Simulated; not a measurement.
Consider the formal exchange of groups at a Ge–C bond: `C/C=[CH]/[GeH3]` + `F[CH2][AlH][F]` → `[F][AlH][GeH3]` + `C/C=C/CF`.

Calculated with an electronic-structure code (gas phase, PBE0-D4/def2-TZVP geometries, no zero-point term in ΔE). CCSD(T)/CBS is the MP2 limit (def2-TZVPP, def2-QZVPP) plus CCSD(T) − MP2 in def2-TZVPP, frozen cores. Double bonds are as drawn, so ΔE can hold a change between cis and trans. Functionals use def2-TZVPP. B3LYP here is the variant with VWN-RPA as its local correlation; programs differ in this. HSE06 is defined as in plane-wave codes. For Ge outer-core shells are correlated without core-valence functions, which leaves a few kJ/mol of doubt a bond. Scalar relativity is left out up to krypton. One conformer a species, not always the lowest.

`C/C=[CH]/[GeH3]`:

Z-matrix (Å, degrees):
```
C
C 1 1.490
H 1 1.095 2 110.8
H 1 1.095 2 110.8 3 -118.0
H 1 1.091 2 111.6 3 121.0
C 2 1.330 1 125.4 3 -121.0
H 2 1.090 1 115.5 3 59.0
Ge 6 1.933 2 123.1 1 180.0
H 6 1.089 2 118.5 1 0.0
H 8 1.540 6 111.0 2 120.1
H 8 1.540 6 111.0 2 -120.2
H 8 1.539 6 108.7 2 -0.1
```

`F[CH2][AlH][F]`:

Z-matrix (Å, degrees):
```
C
Al 1 1.974
F 1 1.392 2 112.9
H 1 1.099 2 111.0 3 121.4
H 1 1.099 2 111.1 3 -121.4
F 2 1.646 1 119.6 3 0.1
H 2 1.578 1 122.4 3 -180.0
```

`[F][AlH][GeH3]`:

Cartesian coordinates in Å:
```
F -0.060 -0.231 2.587
Al 0.458 0.540 1.221
Ge -0.333 -0.363 -0.937
H 1.426 1.771 1.437
H 0.670 -1.393 -1.493
H -1.695 -1.069 -0.817
H -0.466 0.745 -1.998
```

`C/C=C/CF`:

Z-matrix (Å, degrees):
```
C
C 1 1.489
H 1 1.095 2 111.0
H 1 1.092 2 111.7 3 120.9
H 1 1.095 2 111.0 3 -118.3
C 2 1.325 1 124.7 3 -120.8
H 2 1.087 1 117.0 3 59.2
C 6 1.487 2 125.1 1 -180.0
H 6 1.089 2 120.3 1 0.0
F 8 1.379 6 112.0 2 0.0
H 8 1.097 6 110.8 2 120.3
H 8 1.097 6 110.8 2 -120.2
```

```tsv
level	ΔE (kJ/mol)	difference from CCSD(T)/CBS
LDA (SPW92)	-60.3	-18.6
PBE-D4	-50.0	-8.3
revPBE-D4	-45.4	-3.7
BLYP-D4	-40.0	1.7
r2SCAN-D4	-48.1	-6.4
B97M-V	-45.1	-3.4
PBE0-D4	-51.7	-10.0
B3LYP-D4	-43.3	-1.6
HSE06-D4	-51.6	-9.9
CAM-B3LYP-D4	-44.2	-2.5
ωB97X-V	-44.5	-2.8
ωB97M-V	-41.3	0.4
B2PLYP	-41.9	-0.2
PBE-QIDH	-47.3	-5.6
revPBE	-47.9	-6.2
BLYP	-43.1	-1.4
r2SCAN	-48.4	-6.7
PBE0	-52.9	-11.2
B3LYP	-45.7	-4.0
r2SCANh	-49.2	-7.5
r2SCAN0	-50.4	-8.7
HSE06	-52.8	-11.1
BHLYP	-47.7	-6.0
CAM-B3LYP	-45.5	-3.8
LC-ωPBE	-46.5	-4.8
RPA@PBE/def2-TZVPP	-38.8	2.9
HF/def2-SVP	-54.9	-13.2
CCSD/def2-SVP	-57.2	-15.5
CCSD(T)/def2-SVP	-56.9	-15.2
HF/def2-TZVPP	-46.7	-5.0
MP2/def2-TZVPP	-35.8	5.9
SCS-MP2/def2-TZVPP	-36.0	5.7
CCSD/def2-TZVPP	-43.0	-1.3
CCSD(T)/def2-TZVPP	-41.8	-0.1
HF/def2-QZVPP	-46.3	-4.6
MP2/def2-QZVPP	-35.7	6.0
SCS-MP2/def2-QZVPP	-35.5	6.2
HF/CBS(def2)	-46.3	-4.6
MP2/CBS(def2)	-35.8	5.9
CCSD/CBS(def2)	-42.9	-1.2
CCSD(T)/CBS	-41.7	0
```

Largest T1 diagnostic among the species: 0.013.

At CCSD(T), def2-SVP lies −15.2 kJ/mol from the extrapolated value and def2-TZVPP −0.1 kJ/mol. From BLYP to BHLYP (50 % exact exchange), in def2-TZVPP and without D4, ΔE moves by −4.6 kJ/mol. In def2-TZVPP, CCSD(T) changes the Hartree–Fock value by +4.9 kJ/mol (the triples alone add +1.2 kJ/mol) and MP2 changes it by +10.8 kJ/mol.

CCSD(T)/CBS has its own doubt, a few kJ/mol and more with outer-core shells, so smaller differences from it don't rank the levels.

Wall-clock times of runs on species here (7 to 12 atoms): revPBE-D4/def2-TZVPP single point (4 runs), 1.3 to 2.2 s each on 2 to 4 threads; LC-wPBE/def2-TZVPP single point (2 runs), 2.4 to 2.8 s each on 2 to 4 threads; HSE06-D4/def2-TZVPP single point, 4 s on 4 threads; wB97X-V/def2-TZVPP single point (4 runs), 5.5 to 8.5 s each on 2 to 4 threads; MP2/def2-QZVPP single point (4 runs), 15 to 28 s each on 2 to 4 threads; CCSD(T)/def2-TZVPP single point (4 runs), 3 s to 3.6 min each on 2 to 4 threads, plus one NVIDIA H100 GPU for one of the runs. They ran on AMD EPYC 7R13 or Arm Neoverse V1 (where recorded). Some hosts and some GPUs were shared with other jobs. The program was a development build.
